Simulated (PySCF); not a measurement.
Computed structure and properties of [Lr(OH)2]+

System: [Lr(OH)2]+ (singlet); start: template (C2). Method: PySCF 2.14.0, RKS PBE0, Lr Stuttgart RSC 1997 with ECP60, O def2-SVP, H def2-SVP; non-relativistic Hamiltonian with scalar-relativistic core potentials where named; density fitting; no spin-orbit coupling.

Input of the relaxation:

```python
mol = gto.M(atom='''
Lr     0.00000    -0.00000    -0.10006
O      1.93900    -0.00000     0.76774
H      2.89860    -0.09060     0.82674
O     -1.93900     0.00000     0.76774
H     -2.89860     0.09060     0.82674''',
    basis={'Lr': 'Stuttgart RSC 1997', 'O': 'def2-SVP', 'H': 'def2-SVP'},
    ecp={'Lr': 'Stuttgart RSC 1997'},
    charge=1, spin=0)
mf = dft.RKS(mol, xc='PBE0')
mf.grids.atom_grid = (50, 194)  # f atoms: unpruned, at least (60, 302)
mf = mf.density_fit()  # fitting sets: Lr AutoAux, O def2-universal-JKFIT, H def2-universal-JKFIT
mf.conv_tol = 1e-08; mf.max_cycle = 55
mf.kernel(dm0)  # dm0: converged density of the start geometry
# quasi-Newton relaxation in Cartesian coordinates to a largest gradient under 0.00045 Eh/bohr, steps kept in the point group
```

Run from Python with OMP_NUM_THREADS=2; the lines above give its settings. Where DIIS fails, smearing, a level shift and second-order steps follow.
It took 110 s on 2 threads of Arm Neoverse V1, with other jobs on the host, from the converged density of the start.

Course of the relaxation:

```csv
step,energy above end (eV),largest force component within the symmetry (eV/Å)
0,1.1277,2.898
1,0.5214,0.774
2,0.3566,1.004
3,0.2174,1.420
4,0.1791,1.069
5,0.1228,1.060
6,0.0699,0.550
7,0.0406,0.499
8,0.0276,0.638
9,0.0178,0.740
10,0.0050,0.139
11,0.0009,0.092
12,0.0000,0.033
13,0.0000,0.005
```

Relaxed geometry (C2v):

```xyz
5

Lr    0.0000    0.0000   -0.5589
O     1.5885   -0.0355    0.5427
H     2.2023   -0.0494    1.2812
O    -1.5885    0.0355    0.5427
H    -2.2023    0.0494    1.2812
```

| contact | Å |
| --- | --- |
| Lr1–O2 (OH) | 1.933 |
| Lr1–O4 (OH) | 1.933 |

On the finer grid (75, 302):

```
HOMO                                                          : -13.74 eV
LUMO                                                          : -7.88 eV
Dipole about the centre of mass                               : 1.91 D
Set of Mulliken populations of Lr1 outside the core potential : s 4.23, p 12.20, d 11.12, f 14.10
D3(BJ) dispersion energy (not in the energies)                : -0.059 eV
```

| atom | Mulliken (e) | Löwdin (e) | spin (e) |
| --- | --- | --- | --- |
| Lr1 | 1.35 | 0.86 | 0.00 |
| O2 | -0.41 | -0.08 | 0.00 |
| H3 | 0.24 | 0.15 | 0.00 |
| O4 | -0.41 | -0.08 | 0.00 |
| H5 | 0.24 | 0.15 | 0.00 |

A rough frequency check found all modes real, so this is a minimum.

Taking off one OH (charge -1, singlet; the rest: singlet) in vacuum, both parts rigid, costs 18.34 eV; the small basis without counterpoise inflates it. Most of it is the attraction of opposite charges; other ways to part are cheaper, and one spin state was tried for the rest.

Rigid scan of OH along the line from its metal:

```json
{"distance to O2 (Å)": "1.63", "energy (eV)": "2.222"}
{"distance to O2 (Å)": "1.73", "energy (eV)": "0.832"}
{"distance to O2 (Å)": "1.83", "energy (eV)": "0.177"}
{"distance to O2 (Å)": "1.93", "energy (eV)": "0.000"}
{"distance to O2 (Å)": "2.03", "energy (eV)": "0.131"}
{"distance to O2 (Å)": "2.13", "energy (eV)": "0.453"}
{"distance to O2 (Å)": "2.33", "energy (eV)": "1.389"}
{"distance to O2 (Å)": "2.63", "energy (eV)": "2.942"}
{"distance to O2 (Å)": "3.03", "energy (eV)": "4.527"}
{"distance to O2 (Å)": "3.53", "energy (eV)": "5.616"}
```

One start shape was tried, so this needn't be the lowest isomer.

No other spin state of this charge was computed.
